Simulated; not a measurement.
PBE against PBE0 for Ge2H4Si2, multiplicity 1. Each level is taken at its own relaxed geometries (where no basis is named, def2-TZVP; DFT functionals carry a dispersion term only where D3 is named).

The structure compared is the lowest at PBE0 among those that both levels reach and that pass the checks made (modes over 15 cm⁻¹, clear bonding, no singlet with degenerate open orbitals and, where defined, T1 under 0.022 for singlets or 0.03 for open shells and <S²> within 0.1 of the pure value). Its geometry at PBE0:

```xyz
8

Ge     2.0396    -0.8719    -0.6292
Ge    -1.4350     1.5894    -0.1617
Si    -0.5143    -0.7898    -0.2409
Si     0.8803     1.1038    -0.6382
H      1.7438     0.4268     0.6204
H     -0.9629     1.5753     1.3614
H     -0.7180    -1.4505     1.0712
H     -1.0333    -1.5831    -1.3830
```
Charge 0, spin multiplicity 1.

```csv
quantity,PBE,PBE0,PBE − PBE0
"[SiH]1=[SiH][GeH]=[GeH]1 (C2) above formed Ge–Si, Si–H (bonds: 2 Ge–H, 4 Ge–Si, 3 H–Si, 1 Si–Si) (C1) (kcal/mol)",5.0,6.9,-2.0
shortest Ge–H bond (Å),1.611,1.595,+0.016
longest Ge–H bond (Å),1.830,1.826,+0.004
shortest Si–Ge bond (Å),2.321,2.291,+0.030
longest Si–Ge bond (Å),2.604,2.585,+0.019
shortest Si–H bond (Å),1.493,1.483,+0.010
longest Si–H bond (Å),1.690,1.670,+0.020
mean Si–Si bond (Å),2.391,2.385,+0.006
highest mode (cm⁻¹),2179,2246,-66
harmonic zero-point energy (kcal/mol),19.66,20.45,-0.79
```

Energy differences are electronic, without zero-point terms. The ab initio and DFT runs are restricted. Only some starts were tried; other isomers or loose complexes may lie lower. Modes are matched by rank, not by symmetry. 

PBE0 is itself an approximate functional, so these are differences between two approximations. Differences are taken before rounding.
Bonds are judged by distance (1.2 times the sum of covalent radii, 1.32 for bridging hydrogen, 1.5 where pieces are held stiffly; atoms across a flat four-ring of two O, N, S or halogen bridges, and doubly bridged s-block atoms, are not joined).
